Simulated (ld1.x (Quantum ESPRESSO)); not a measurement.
## actinium (Ac), TM: configuration errors across variants

- Element: Ac
- Generator: ld1.x (Quantum ESPRESSO) 7.5
- Type: norm-conserving Troullier–Martins (Kleinman–Bylander form)
- Functional: revPBE
- Relativity: scalar-relativistic
- Frozen core: [Xe] 4f14 5d10
- Valence charge: 11
- Reference configuration: 6s2 6p6 6d1 7s2 7p0
- Partial waves: 6s (bound): rc 1.65 bohr; 6p (bound): rc 2.95 bohr; 5f channel at -0.15 Ry: rc 2.90 bohr; 6d (bound): rc 3.55 bohr
- Local potential: the d channel
- Core correction: none

Occupied shells without a wave of their own: 7s. They enter only through the test configuration that unscreens the potential.

All-electron excitation energies from the reference (eV): (1) 6s2 6p6 6d1 7s1 7p0 6.191; (2) 6s2 6p6 6d1 7s0 7p0 17.316; (3) 6s2 6p6 6d0 7s0 7p0 34.324; (4) 6s2 6p6 6d1 7s0 7p1 9.711; (5) 6s2 6p6 6d2 7s0 7p0 7.454; (6) 6s1 6p6 6d1 7s2 7p0 45.439; (7) 6s2 6p5 6d1 7s2 7p0 24.288.

For the base: The 7s level has no wave, so the channel is fitted at the deeper level alone: the likely source of the large errors.

Tests that are not counted but printed errors over 1 eV. “all radii scaled by about 1.10 (s 1.82, p 3.26, d 3.92, f 3.20 bohr)”: 6s1 6p6 6d1 7s2 7p0 (solver errors, printed error -17.6 eV).

The file “base” misses its own reference levels by 1.0 eV. The file “all radii scaled by about 0.76 (s 1.26, p 2.24, d 2.70, f 2.20 bohr)” misses its own reference levels by 0.3 eV. The file “all radii scaled by about 0.83 (s 1.36, p 2.44, d 2.94, f 2.40 bohr)” misses its own reference levels by 0.4 eV. The file “all radii scaled by about 0.91 (s 1.50, p 2.68, d 3.22, f 2.62 bohr)” misses its own reference levels by 0.6 eV. The file “all radii scaled by about 1.10 (s 1.82, p 3.26, d 3.92, f 3.20 bohr)” misses its own reference levels by 1.0 eV. The file “all radii scaled by about 1.16 (s 1.92, p 3.44, d 4.12, f 3.38 bohr)” misses its own reference levels by 0.9 eV. The file “all radii scaled by about 1.26 (s 2.08, p 3.72, d 4.48, f 3.66 bohr)” misses its own reference levels by 0.7 eV. The file “all radii scaled by about 1.30 (s 2.14, p 3.82, d 4.60, f 3.76 bohr)” misses its own reference levels by 0.7 eV. The file “all radii scaled by about 1.38 (s 2.28, p 4.06, d 4.90, f 4.00 bohr)” misses its own reference levels by 0.7 eV.

Errors AE − PS in meV (a dash: test not solved or not reliable):

| change | (1) | (2) | (3) | (4) | (5) | (6) | (7) | bound ghosts |
| --- | --- | --- | --- | --- | --- | --- | --- | --- |
| base | -1329 | -3658 | -5041 | -2873 | -2554 | +552 | +208 | none |
| all radii scaled by about 0.76 (s 1.26, p 2.24, d 2.70, f 2.20 bohr) | -374 | -1007 | -1385 | -792 | -705 | +180 | +58 | none |
| all radii scaled by about 0.83 (s 1.36, p 2.44, d 2.94, f 2.40 bohr) | -587 | -1575 | -2169 | -1233 | -1099 | +270 | +102 | none |
| all radii scaled by about 0.91 (s 1.50, p 2.68, d 3.22, f 2.62 bohr) | -870 | -2331 | -3239 | -1811 | -1605 | +465 | +183 | none |
| all radii scaled by about 1.10 (s 1.82, p 3.26, d 3.92, f 3.20 bohr) | -1394 | -3841 | -5252 | -3009 | -2710 | – | +186 | none |
| all radii scaled by about 1.16 (s 1.92, p 3.44, d 4.12, f 3.38 bohr) | -1232 | -3343 | -4543 | -2596 | -2372 | +448 | +146 | none |
| all radii scaled by about 1.26 (s 2.08, p 3.72, d 4.48, f 3.66 bohr) | -963 | -2570 | -3431 | -1956 | -1835 | +293 | +66 | none |
| all radii scaled by about 1.30 (s 2.14, p 3.82, d 4.60, f 3.76 bohr) | -934 | -2484 | -3290 | -1883 | -1780 | +246 | +42 | none |
| all radii scaled by about 1.38 (s 2.28, p 4.06, d 4.90, f 4.00 bohr) | -953 | -2514 | -3263 | -1904 | -1822 | +138 | -8.4 | none |

Give the same row for: all radii scaled by about 1.05 (s 1.74, p 3.10, d 3.74, f 3.06 bohr).

-1430, -3956, -5421, -3113, -2786, +541, +196; bound ghosts: none.

Cost: 10 timed runs behind this took 2.4 to 3.8 s of wall time each (median 2.6 s), on one thread (processor not recorded).
